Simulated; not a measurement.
The numbers below are computed, except where a source is named.
All-electron atom: the scandium ion Sc3+ in [Ar].

Level of theory: scalar-relativistic Kohn-Sham, PW91, spin-unpolarised, spherical densities, finite nucleus; Fermi nuclear charge, rms radius 3.5459 fm (a radial shooting solver on a logarithmic mesh with Libxc functionals).

Energy parts (eV):
part                      energy
total                 -20752.879
kinetic                20911.754
electron-nucleus      -48712.250
Hartree                 8090.186
exchange-correlation   -1042.570

Orbitals (lengths in bohr, moments of r in powers of bohr):
| orbital | occ. | eigenvalue (eV) | <r> |
|---|---|---|---|
| 1s | 2 | -4431.168 | 0.07305 |
| 2s | 2 | -507.7238 | 0.3435 |
| 2p | 6 | -421.7451 | 0.3076 |
| 3s | 2 | -86.4924 | 1.055 |
| 3p | 6 | -64.6949 | 1.129 |
| 3d | 0 | -32.4211 | 1.361 |
| 4s | 0 | -25.1518 | 2.700 |

The highest occupied level is 3p at -64.695 eV. The density falls to 0.001 e/bohr^3 at r = 2.73 bohr. The electron density at the nucleus is 7297 e/bohr^3 (large components only). Summed over all electrons, <r^2> = 12.50 bohr^2, which gives a Langevin (diamagnetic) susceptibility term of -9.9 x 10^-6 cm^3/mol.

Run time: the run behind this needed 0.08 s of wall time on one thread (processor not recorded).
